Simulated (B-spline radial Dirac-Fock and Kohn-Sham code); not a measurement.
# Pa²⁺: photoemission with 9050 eV photons

System: the Pa²⁺ ion in the configuration [Rn] 5f2 6d1.

Method: the independent-particle Dirac-Slater model, thresholds from Dirac-Fock. Computed with a radial B-spline solver. The asymmetry parameter β is from the dipole term alone. Kinetic energies are from the vacuum level. Open shells are spread statistically over j, without multiplet splitting.

```csv
subshell,electrons,binding (eV),kinetic (eV),σ (kb),β
M1 (3s),2,5390.9,3659.1,6.10,1.82
M2 (3p1/2),2,5029.8,4020.2,8.98,1.56
M3 (3p3/2),4,4199.4,4850.6,17.4,1.65
M4 (3d3/2),4,3629.1,5420.9,14.0,1.31
M5 (3d5/2),6,3462.0,5588.0,18.0,1.23
N1 (4s),2,1410.5,7639.5,1.91,1.85
N2 (4p1/2),2,1248.0,7802.0,2.44,1.67
N3 (4p3/2),4,1030.8,8019.2,4.41,1.76
N4 (4d3/2),4,770.5,8279.5,2.95,1.39
N5 (4d5/2),6,730.4,8319.6,3.79,1.24
N6 (4f5/2),6,386.4,8663.6,0.562,0.86
N7 (4f7/2),8,376.4,8673.6,0.678,0.82
O1 (5s),2,331.4,8718.6,0.499,1.85
O2 (5p1/2),2,266.8,8783.2,0.586,1.68
O3 (5p3/2),4,216.9,8833.1,1.03,1.78
O4 (5d3/2),4,119.3,8930.7,0.555,1.40
O5 (5d5/2),6,111.8,8938.2,0.704,1.23
O6 (5f5/2),0.86,18.81,9031.2,0.00738,0.85
O7 (5f7/2),1.14,18.20,9031.8,0.00867,0.81
P1 (6s),2,66.47,8983.5,0.103,1.85
P2 (6p1/2),2,46.05,9003.9,0.104,1.68
P3 (6p3/2),4,37.46,9012.5,0.170,1.78
P4 (6d3/2),0.4,17.15,9032.9,0.00502,1.40
P5 (6d5/2),0.6,16.77,9033.2,0.00614,1.23
```

Branching ratios of the spin-orbit partners (statistical value in brackets): 3p 1.94 (2.00), 3d 1.29 (1.50), 4p 1.81 (2.00), 4d 1.28 (1.50), 4f 1.20 (1.33), 5p 1.75 (2.00), 5d 1.27 (1.50), 5f 1.18 (1.33), 6p 1.63 (2.00), 6d 1.22 (1.50).

Run: 15 s of CPU time on 1 thread of Neoverse-N1 (shared host), peak memory 0.53 GiB.
